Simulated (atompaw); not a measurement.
Co: PAW (atompaw) pseudisation with LDA (PW92), scalar-relativistic reference atom.

atompaw 4.2.0.5 input, output lines left out:

```
Co 27
LDA-PW scalarrelativistic loggrid 1500 logderivrange -8 5 326
4 4 3 0 0 0
4 0 0
4 1 0
3 2 7
0 0 0
c
c
c
v
c
v
v
v
3
0.90 0.80 0.60 0.75
y
2.1
n
n
y
2.05
n
y
0.3
y
2
n
modrrkj vanderbiltortho sinc
4 0 ultrasoft
0.90
0.90
0.90
0.90
0.90
0.90
0.90
0.90
```

All-electron outer shells of the reference configuration (LDA (PW92), scalar-relativistic, ld1.x):

| shell | level (eV) | outermost node (bohr) | outermost maximum (bohr) |
| --- | --- | --- | --- |
| 3s | -121.04 | 0.31 | 0.67 |
| 3p | -84.69 | 0.28 | 0.68 |
| 3d | -27.40 | – | 0.66 |
| 4s | -21.11 | 0.95 | 2.07 |
| 4p | -14.70 | 1.03 | 2.47 |

Is a potential produced?

No. atompaw 4.2.0.5 stopped with "atompaw: The overlap operator has at least one negative eigenvalue!": the overlap operator built from these waves and projectors is not positive definite. The 4s radius of 0.90 bohr lies inside the outermost node of the all-electron wave at 0.95 bohr.

Run time: the atompaw run behind this lasted 2 s of wall time on one thread (processor not recorded).
